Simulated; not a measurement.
Consider the ligand exchange at the Si–C bond: `B[Si](C)(O)F` + H–F → `B[Si](O)(F)F` + CH₄.

Gas-phase electronic energies from the program, PBE0-D4/def2-TZVP geometries. CCSD(T)/CBS adds triple-zeta CCSD(T) − MP2 to the extrapolated MP2 energy (def2 sets, frozen cores). This one scheme is used for every species. DFT in def2-TZVPP. B3LYP here is the variant with VWN-RPA as its local correlation; programs differ in this. HSE06 is defined as in plane-wave codes. One conformer a species, not always the lowest.

| level | ΔE (kJ/mol) | difference from CCSD(T)/CBS |
| --- | --- | --- |
| PBE-D4 | -154.3 | 7.3 |
| revPBE-D4 | -151.2 | 10.4 |
| BLYP-D4 | -166.4 | -4.8 |
| r2SCAN-D4 | -168.7 | -7.1 |
| B97M-V | -174.9 | -13.3 |
| PBE0-D4 | -156.0 | 5.6 |
| B3LYP-D4 | -167.9 | -6.3 |
| r2SCANh-D4 | -168.0 | -6.4 |
| r2SCAN0-D4 | -167.2 | -5.6 |
| HSE06-D4 | -155.8 | 5.8 |
| BHLYP-D4 | -173.4 | -11.8 |
| CAM-B3LYP-D4 | -172.2 | -10.6 |
| ωB97X-V | -165.3 | -3.7 |
| ωB97M-V | -164.9 | -3.3 |
| B2PLYP | -171.9 | -10.3 |
| PBE-QIDH | -161.9 | -0.3 |
| PBE | -158.2 | 3.4 |
| revPBE | -158.6 | 3.0 |
| BLYP | -173.9 | -12.3 |
| PBE0 | -159.4 | 2.2 |
| B3LYP | -173.9 | -12.3 |
| r2SCANh | -169.2 | -7.6 |
| r2SCAN0 | -168.5 | -6.9 |
| HSE06 | -159.1 | 2.5 |
| BHLYP | -178.4 | -16.8 |
| CAM-B3LYP | -175.8 | -14.2 |
| LC-ωPBE | -162.4 | -0.8 |
| RPA@PBE/def2-TZVPP | -161.6 | 0.0 |
| MP2/def2-SVP | -164.8 | -3.2 |
| CCSD/def2-SVP | -165.0 | -3.4 |
| CCSD(T)/def2-SVP | -163.6 | -2.0 |
| HF/def2-TZVPP | -186.8 | -25.2 |
| MP2/def2-TZVPP | -163.1 | -1.5 |
| SCS-MP2/def2-TZVPP | -168.2 | -6.6 |
| CCSD/def2-TZVPP | -166.1 | -4.5 |
| CCSD(T)/def2-TZVPP | -163.4 | -1.8 |
| HF/def2-QZVPP | -188.6 | -27.0 |
| MP2/def2-QZVPP | -162.7 | -1.1 |
| MP2/CBS(def2) | -161.3 | 0.3 |
| CCSD/CBS(def2) | -164.3 | -2.7 |
| CCSD(T)/CBS | -161.6 | 0 |

Largest T1 diagnostic among the species: 0.012.

The D4 term adds +6.0 kJ/mol with B3LYP and +3.4 kJ/mol with PBE0; it sums over pairs of atoms, weighted by their polarisabilities, and B3LYP, whose exchange is more repulsive, gets the larger term. In def2-TZVPP, CCSD(T) changes the Hartree–Fock value by +23.4 kJ/mol (the triples alone add +2.7 kJ/mol) and MP2 changes it by +23.7 kJ/mol. From BLYP to BHLYP (50 % exact exchange), in def2-TZVPP and without D4, ΔE moves by −4.5 kJ/mol.

CCSD(T)/CBS has its own doubt, a few kJ/mol and more with outer-core shells, so smaller differences from it don't rank the levels.

Wall-clock times of runs on species here (2 to 11 atoms): revPBE-D4/def2-TZVPP single point (4 runs), 0.15 to 2.1 s each; BHLYP-D4/def2-TZVPP single point (4 runs), 0.2 to 2.9 s each; LC-wPBE/def2-TZVPP single point (2 runs), 2.5 to 2.6 s each; r2SCANh-D4/def2-TZVPP single point (4 runs), 0.45 to 5.5 s each; wB97M-V/def2-TZVPP single point (4 runs), 0.55 to 11 s each; CCSD(T)/def2-TZVPP single point (4 runs), 0.25 s to 2.6 min each. They ran on 2 to 4 threads of Arm Neoverse V1 or Arm Neoverse V2 (where recorded). Some hosts were shared with other jobs. The program was a development build.
